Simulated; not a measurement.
`O[SiH](F)C[SiH3]` + `CBO` → `CBO[SiH](O)F` + `C[SiH3]`  (ligand exchange at the Si–C bond)

Isolated molecules relaxed with PBE0-D4/def2-TZVP; ΔE leaves out vibrations. CCSD(T)/CBS adds triple-zeta CCSD(T) − MP2 to the extrapolated MP2 energy (def2 sets, frozen cores). This one scheme is used for every species. One conformer a species, not always the lowest.

```tsv
species	SCS-MP2/def2-TZVPP energy (Eh)
`O[SiH](F)C[SiH3]`	-795.28580
`CBO`	-140.96722
`CBO[SiH](O)F`	-605.63751
`C[SiH3]`	-330.65577
```

Work out ΔE.

ΔE = (-605.63751) + (-330.65577) − (-795.28580) − (-140.96722) = -0.04026 Eh = -105.7 kJ/mol. CCSD(T)/CBS gives -102.0 kJ/mol.

Largest T1 diagnostic among the species: 0.012.

From PBE to PBE0 (25 % exact exchange), in def2-TZVPP and without D4, ΔE moves by −5.2 kJ/mol. In def2-TZVPP, CCSD(T) changes the Hartree–Fock value by +23.1 kJ/mol (the triples alone add +3.2 kJ/mol) and MP2 changes it by +23.4 kJ/mol.

Wall-clock times of runs on species here: CCSD(T)/def2-TZVPP single point (4 runs), 3.9 s to 4.8 min each. They ran on 2 to 4 threads of various AMD EPYC and Arm Neoverse processors (where recorded). Some shared hosts; development build.
